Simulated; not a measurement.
C2H3NOSe, SMILES `[SeH]C1=NCO1`, relaxed with RKS PBE0-D4/def2-TZVP from a PBE-D4/def2-SVP geometry. The force threshold is 0.005 eV/Å; the program also tests the step.

The species carries charge 0 and has multiplicity 1.

Start:

```xyz
8

Se   -2.450    0.253   -0.299
C    -0.569   -0.010   -0.274
N     0.261   -0.434   -1.178
C     1.254   -0.220   -0.124
O     0.212    0.249    0.826
H    -2.438    0.716    1.111
H     1.989    0.587   -0.322
H     1.742   -1.140    0.260
```

| step | energy (eV) | largest force (eV/Å) | largest move (Å) |
| --- | --- | --- | --- |
| 1 | -70995.9609 | 1.252 | 0.000 |
| 2 | -70995.9990 | 0.353 | 0.016 |
| 3 | -70996.0030 | 0.045 | 0.008 |
| 4 | -70996.0030 | 0.019 | 0.003 |
| 5 | -70996.0031 | 0.007 | 0.002 |
| 6 | -70996.0031 | 0.001 | 0.001 |

End:

```xyz
8

Se   -2.427    0.248   -0.294
C    -0.563   -0.010   -0.268
N     0.255   -0.426   -1.162
C     1.253   -0.219   -0.120
O     0.216    0.243    0.815
H    -2.430    0.714    1.098
H     1.970    0.578   -0.321
H     1.727   -1.128    0.252
```

It took 24 s on 4 threads of an Arm Neoverse V1 on a shared host, with 0.49 GiB of host memory at the peak.
